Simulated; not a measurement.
Reactions of H₆Si₂Te (`[SiH3][SiH2][TeH]`).

Computed with an electronic-structure code on PBE0-D4/def2-TZVP structures; ΔE is electronic, products minus reactants. CCSD(T)/CBS is the MP2 limit (def2-TZVPP, def2-QZVPP) plus CCSD(T) − MP2 in def2-TZVPP, frozen cores. This one scheme is used for every species. DFT in def2-TZVPP. Elements past krypton have def2 core potentials. For Te outer-core shells are correlated without core-valence functions, which leaves a few kJ/mol of doubt a bond. One conformer a species, not always the lowest.

| reaction | HF/CBS(def2) (kcal/mol) | ωB97X-V (kcal/mol) |
| --- | --- | --- |
| `[SiH3][SiH2][TeH]` + `O[SiH3]` → `[SiH3]O[SiH3]` + `[SiH3][TeH]` | -31.7 | -23.1 |
| `[SiH3][SiH2][TeH]` + `BNC` → `BN(C)[SiH2][SiH3]` + H₂Te | 6.7 | 6.5 |
| `[SiH3][SiH2][TeH]` + `NC(O)(O)F` → `OC(O)(F)N[SiH3]` + `[SiH3][TeH]` | -12.2 | -8.3 |
| `[SiH3][SiH2][TeH]` + PH₃ → `P[TeH]` + `[SiH3][SiH3]` | 6.5 | 7.3 |
| `[SiH3][SiH2][TeH]` + `C#CN` → `NC#C[SiH2][SiH3]` + H₂Te | 2.5 | 3.5 |

Question: Give the CCSD(T)/CBS values in the same order. (Best estimate.)

Answer: The calculation gave: -23.1, 7.4, -8.1, 7.6, 5.1 kcal/mol.

Largest T1 diagnostic: 0.013, for `NC#C[SiH2][SiH3]`.

Wall-clock times of runs on species here (3 to 15 atoms): PBE0-D4/def2-TZVPP single point (14 runs), 0.25 to 4.6 s each; PBE0-D4/def2-TZVP vibrational analysis (13 runs), 1.5 s to 4.5 min each. They ran on 2 to 4 threads of various AMD EPYC and Arm Neoverse processors (where recorded). Some hosts were shared, so the times are rough. The program was a development build.
